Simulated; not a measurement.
Values are calculated unless marked as measured or tabulated.
All-electron atom: the krypton ion Kr21+ in [Ne] 3s2 3p3.

Level of theory: Dirac Kohn-Sham, BLYP, spin-unpolarised, spherical densities, finite nucleus; open shells fill j = l - 1/2 first; Fermi nuclear charge, rms radius 4.1884 fm (a radial shooting solver on a logarithmic mesh with Libxc functionals).

Energy parts (hartree):
total: -2523.55920
kinetic: 2600.06450
electron-nucleus: -5559.88877
Hartree: 505.00012
exchange-correlation: -68.73505

Orbitals (lengths in bohr, moments of r in powers of bohr; <r^-3> diverges for s and p1/2):
| orbital | occ. | eigenvalue (hartree) | <r^2> | <1/r> | <r^-3> | small-component weight |
|---|---|---|---|---|---|---|
| 1s1/2 | 2 | -553.2429 | 0.002318 | 36.77 | - | 1.71e-02 |
| 2s1/2 | 2 | -100.5973 | 0.03868 | 8.317 | - | 3.47e-03 |
| 2p1/2 | 2 | -94.27867 | 0.02954 | 8.270 | - | 3.45e-03 |
| 2p3/2 | 4 | -92.25950 | 0.03088 | 7.986 | 1456 | 3.36e-03 |
| 3s1/2 | 2 | -36.05144 | 0.2393 | 3.209 | - | 1.17e-03 |
| 3p1/2 | 2 | -33.89550 | 0.2277 | 3.146 | - | 1.14e-03 |
| 3p3/2 | 1 | -33.45107 | 0.2338 | 3.078 | 323.9 | 1.12e-03 |
| 3d3/2 | 0 | -30.19442 | 0.1886 | 2.945 | 50.00 | 1.03e-03 |
| 3d5/2 | 0 | -30.10064 | 0.1902 | 2.928 | 48.44 | 1.03e-03 |
| 4s1/2 | 0 | -18.30265 | 0.8976 | 1.625 | - | 5.39e-04 |
| 4p1/2 | 0 | -17.43374 | 0.9040 | 1.593 | - | 5.24e-04 |
| 4p3/2 | 0 | -17.27971 | 0.9209 | 1.568 | 112.5 | 5.18e-04 |
| 4f5/2 | 0 | -14.99706 | 0.7003 | 1.437 | 4.730 | 4.39e-04 |
| 4f7/2 | 0 | -14.98637 | 0.7019 | 1.435 | 4.699 | 4.39e-04 |

The highest occupied level is 3p3/2 at -910.25 eV. Summed over all electrons, <r^2> = 1.432 bohr^2, which gives a Langevin (diamagnetic) susceptibility term of -1.13 x 10^-6 cm^3/mol. The electron density at the nucleus is 4.975e+04 e/bohr^3. The density falls to 0.001 e/bohr^3 at r = 1.20 bohr.

The run behind this took 0.07 s of wall time on one thread of Arm Neoverse V2. The host was shared with other jobs.
